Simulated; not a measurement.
Values are calculated unless marked as measured or tabulated.
Species: Pb II. Configuration: [Xe] 4f14 5d9.5 6s2 6p1 7p0.5 (fractional occupations, a model configuration).

Level of theory: scalar-relativistic Kohn-Sham, PW91, spin-polarised, spherical densities, finite nucleus; open shells are filled with parallel spins first (spin-orbit coupling, left out, can overturn this in heavy ions); Fermi nuclear charge, rms radius 5.5012 fm (a radial shooting solver on a logarithmic mesh with Libxc functionals).

Energy parts (eV):
total: -568098.04
kinetic: 641631.20
electron-nucleus: -1416904.29
Hartree: 217726.73
exchange-correlation: -10551.69

Orbitals (lengths in bohr, moments of r in powers of bohr; r(max) is where P^2 peaks):
1s up: occ. 1; eigenvalue (eV) -88094.16; <r> 0.01606; r(max) 0.009847
1s down: occ. 1; eigenvalue (eV) -88094.15; <r> 0.01606; r(max) 0.009847
2s up: occ. 1; eigenvalue (eV) -15769.18; <r> 0.06761; r(max) 0.05716
2s down: occ. 1; eigenvalue (eV) -15769.13; <r> 0.06761; r(max) 0.05716
2p up: occ. 3; eigenvalue (eV) -13534.68; <r> 0.06143; r(max) 0.04760
2p down: occ. 3; eigenvalue (eV) -13534.62; <r> 0.06143; r(max) 0.04760
3s up: occ. 1; eigenvalue (eV) -3795.565; <r> 0.1746; r(max) 0.1612
3s down: occ. 1; eigenvalue (eV) -3795.535; <r> 0.1746; r(max) 0.1612
3p up: occ. 3; eigenvalue (eV) -3154.468; <r> 0.1765; r(max) 0.1613
3p down: occ. 3; eigenvalue (eV) -3154.435; <r> 0.1765; r(max) 0.1613
3d up: occ. 5; eigenvalue (eV) -2498.806; <r> 0.1599; r(max) 0.1314
3d down: occ. 5; eigenvalue (eV) -2498.759; <r> 0.1599; r(max) 0.1314
4s up: occ. 1; eigenvalue (eV) -869.4419; <r> 0.3843; r(max) 0.3623
4s down: occ. 1; eigenvalue (eV) -869.3775; <r> 0.3843; r(max) 0.3623
4p up: occ. 3; eigenvalue (eV) -659.2220; <r> 0.4100; r(max) 0.3823
4p down: occ. 3; eigenvalue (eV) -659.1596; <r> 0.4099; r(max) 0.3823
4d up: occ. 5; eigenvalue (eV) -415.4012; <r> 0.4310; r(max) 0.3883
4d down: occ. 5; eigenvalue (eV) -415.3293; <r> 0.4309; r(max) 0.3883
5s up: occ. 1; eigenvalue (eV) -157.2697; <r> 0.8527; r(max) 0.7886
5s down: occ. 1; eigenvalue (eV) -156.9347; <r> 0.8523; r(max) 0.7884
4f up: occ. 7; eigenvalue (eV) -146.2081; <r> 0.4538; r(max) 0.3497
4f down: occ. 7; eigenvalue (eV) -146.1187; <r> 0.4536; r(max) 0.3497
5p up: occ. 3; eigenvalue (eV) -98.9135; <r> 0.9745; r(max) 0.8810
5p down: occ. 3; eigenvalue (eV) -98.5231; <r> 0.9739; r(max) 0.8807
5d up: occ. 5; eigenvalue (eV) -33.7778; <r> 1.284; r(max) 1.067
5d down: occ. 4.5; eigenvalue (eV) -33.2647; <r> 1.279; r(max) 1.066
6s up: occ. 1; eigenvalue (eV) -22.8952; <r> 2.179; r(max) 1.916
6s down: occ. 1; eigenvalue (eV) -22.0056; <r> 2.174; r(max) 1.906
6p up: occ. 1; eigenvalue (eV) -12.7191; <r> 2.816; r(max) 2.417
6p down: occ. 0; eigenvalue (eV) -11.8047; <r> 2.845; r(max) 2.412
7s up: occ. 0; eigenvalue (eV) -5.8318; <r> 5.703; r(max) 5.103
6d up: occ. 0; eigenvalue (eV) -4.3614; <r> 5.403; r(max) 4.325
7p up: occ. 0.5; eigenvalue (eV) -4.0353; <r> 7.296; r(max) 6.830

The highest occupied level is 7p up at -4.035 eV. The configuration is held as typed, so some empty levels lie below it. Spin moment in Bohr magnetons: 2. Summed over all electrons, <r^2> = 82.98 bohr^2, which gives a Langevin (diamagnetic) susceptibility term of -65.7 x 10^-6 cm^3/mol. The electron density at the nucleus is 2.956e+06 e/bohr^3 (large components only). The spin density at the nucleus is -8.068 e/bohr^3 (1s -0.372, 2s -0.429, 3s 0.123, 4s 0.618, 5s -3.180, 6s -4.827). The density falls to 0.001 e/bohr^3 at r = 4.13 bohr.

The calculation behind this needed 0.27 s on one thread (processor not recorded).
